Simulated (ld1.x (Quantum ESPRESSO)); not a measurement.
## Logarithmic derivatives: Se, TM

selenium, norm-conserving Troullier–Martins (Kleinman–Bylander form), made with ld1.x (Quantum ESPRESSO) 7.5 (PBE, scalar-relativistic). Core [Ne], reference 3s2 3p6 3d10 4s2 4p4. Waves: 3s (bound): rc 0.65 bohr; 3p (bound): rc 0.50 bohr; 3d (bound): rc 0.70 bohr. Local part: all-electron potential smoothed inside 0.70 bohr (lloc = -1). Core correction: Bessel-smoothed model core, default radius (core density twice the valence density).

Occupied shells without a wave of their own: 4p, 4s. They enter only through the test configuration that unscreens the potential, and ld1.x also counts them in the model core charge.

The phase is arctan(r·u′/u) with u = r·R(r), unwrapped; energies in Ry, scanned from -18 to 5 Ry. A pole is an energy at which the radial function vanishes at the test radius. The pseudo phase is shifted by a multiple of π to meet the all-electron one at the reference energy, and phase errors are pseudo minus all-electron; the curves can meet again beyond the range given. Levels narrower than the energy grid can be missing from the lists of poles.

```csv
channel,radius (bohr),reference energy (Ry),"poles, all-electron","poles, pseudo",unbroken range about the reference energy with phases within 0.05 rad,phase error 1 Ry above the reference energy (rad)
s,0.80,-15.69,-8.31,-8.40,the whole range,-0.000
p,0.80,-11.24,-3.81,-3.83,the whole range,+0.000
d,0.80,-3.90,2.25,2.36,the whole range,+0.001
```

The potential misses its own reference levels by up to 0.3 eV. ld1.x takes every shell without a wave as core, so the model core holds the 4p, 4s electrons as well and exchange and correlation see them twice. This cancels in the reference configuration, but the file is broken for other ones, and its errors say nothing about a proper core correction.

Phases in the p channel:

```csv
E (Ry),all-electron,pseudo
-18.00,0.846,0.845
-17.04,0.716,0.715
-16.08,0.527,0.525
-15.12,0.249,0.247
-14.16,-0.121,-0.123
-13.20,-0.511,-0.512
-12.24,-0.826,-0.826
-11.28,-1.045,-1.045
-10.32,-1.195,-1.195
-9.36,-1.300,-1.300
-8.40,-1.376,-1.376
-7.44,-1.435,-1.435
-6.48,-1.481,-1.481
-5.52,-1.518,-1.518
-4.56,-1.550,-1.550
-3.60,-1.577,-1.577
-2.64,-1.600,-1.601
-1.68,-1.621,-1.622
-0.72,-1.640,-1.641
0.24,-1.658,-1.659
1.20,-1.675,-1.676
2.16,-1.691,-1.692
3.12,-1.706,-1.708
4.08,-1.721,-1.723
```

Timing: the calculation behind this needed 1.9 s (wall time) on one thread (processor not recorded).
